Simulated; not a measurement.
Values are calculated unless marked as measured or tabulated.
Task: The mean radii <r> (bohr) of the occupied orbitals of an atom or ion are listed with their occupations. Code: a radial shooting solver on a logarithmic mesh with Libxc functionals. Model: scalar-relativistic Kohn-Sham, PBE, spin-polarised, spherical densities, point nucleus.

orbital  occ.      <r>
1s          2  0.01298
2s          2  0.05413
2p          6  0.05081
3s          2   0.1333
3p          6   0.1358

Name the element and its charge. Open shells, if any, are filled with parallel spins first.

Result: Z = 95, americium, charge +77: Am77+ in [Ar]. The 1s radius gives Z: for a bare nucleus <r> = (2 gamma + 1)/(2Z) with gamma = sqrt(1 - (Z/c)^2), 0.01285 bohr for Z = 95, and screening makes it slightly larger (0.01298 here). The occupations add up to 18, and the charge is Z minus that.

The calculation behind this needed 0.12 s on one thread (processor not recorded).
